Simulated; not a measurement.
Input:

Input:
```yaml
crystal:
  periodic: [false, false, false]
  atoms:
    - {symbol: Rb, position_ang: [-0.00000000, -0.00000000, -0.95163916]}
    - {symbol: Cl, position_ang: [0.00000000, 0.00000000, 2.07121463]}
basis:
  gaussian:
    orbitals: def2-TZVPD
hamiltonian:
  xc: {name: wB97X}
```

Problem. Which total energy does the run end on?

Solution. -484.39351 Eh (wB97X/def2-TZVPD). The basis has 79 functions.
